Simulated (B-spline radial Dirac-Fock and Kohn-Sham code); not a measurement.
## Characteristic X-ray lines: No³⁺

System: the No³⁺ ion in the configuration 1s2 2s2 2p6 3s2 3p6 3d10 4s2 4p6 4d10 4f14 5s2 5p6 5d10 5f11 6s2 6p6 6d2 (an excited configuration).

The run's input, task.json:

```json
{"items": [{
  "Z": 102,
  "q": 3,
  "cfg": [[1, 0, 2], [2, 0, 2], [2, 1, 6], [3, 0, 2], [3, 1, 6], [3, 2, 10], [4, 0, 2], [4, 1, 6], [4, 2, 10], [4, 3, 14], [5, 0, 2], [5, 1, 6], [5, 2, 10], [5, 3, 11], [6, 0, 2], [6, 1, 6], [6, 2, 2]],
  "A": 259,
  "rrms": 5.8989,
  "do": ["binding"]
}]}
```

Launch: `python xray_run.py task.json out`

Model: Dirac-Fock ΔSCF + Breit + QED. Program: a B-spline atomic structure program. A line energy is the difference of two single-hole energies; the list is a selection of electric-dipole transitions between resolved j subshells. Correlation and solid-state effects are left out.

```csv
line,energy (eV),wavelength (Å)
K-N3,147724.3,0.083929
K-N2,147302.7,0.084170
K-M3,143485.7,0.086409
K-M2,141959.0,0.087338
K-L3,127348.4,0.097358
K-L2,120943.0,0.10251
L1-O3,28934.8,0.42849
L2-O4,28091.3,0.44136
L1-N3,27756.3,0.44669
L1-N2,27334.7,0.45358
L2-N4,27106.1,0.45740
L2-N1,26151.6,0.47410
L1-M3,23517.7,0.52719
L2-M4,23224.2,0.53386
L1-M2,21991.1,0.56379
L3-O5,21702.4,0.57129
L3-O1,21356.3,0.58055
L3-N5,20774.7,0.59680
L3-N4,20700.7,0.59894
L2-M1,20570.5,0.60273
L3-N1,19746.1,0.62789
L3-M5,17104.3,0.72487
L3-M4,16818.8,0.73718
L3-M1,14165.0,0.87528
M3-N5,4637.5,2.6735
M5-N3,3271.5,3.7898
M4-N2,3135.4,3.9543
```

Values without a named source are computed, but for edge energies of neutral atoms, which are taken from tables.
